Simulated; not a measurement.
Values are calculated unless marked as measured or tabulated.
Correlation energies from several functionals, in hartree. Species: B2+ [He] 2s1; Ra [Rn] 7s2. Code: a radial shooting solver on a logarithmic mesh with Libxc functionals. Model: non-relativistic Kohn-Sham, exchange-only B88, spin-polarised, spherical densities, point nucleus. Every spin shell is full or empty, so the densities are truly spherical. Functionals are evaluated on that one density, not self-consistently.

functional,B2+,Ra
PW92,-0.18947,-9.1803
VWN5,-0.19040,-9.2162
Wigner,-0.11099,-4.7320
Chachiyo,-0.18593,-9.0830
LYP,-0.067107,-4.7543
P86,-0.057585,-6.1061
PW91,-0.065100,-5.8169
AM05,-0.16574,-8.6598
OP (B88),-0.072810,-4.6588
TPSS,-0.053528,-5.4228

Cost: of two timed runs behind this, the shorter took 0.13 s of wall time and the longer 0.46 s, on one thread (processor not recorded).
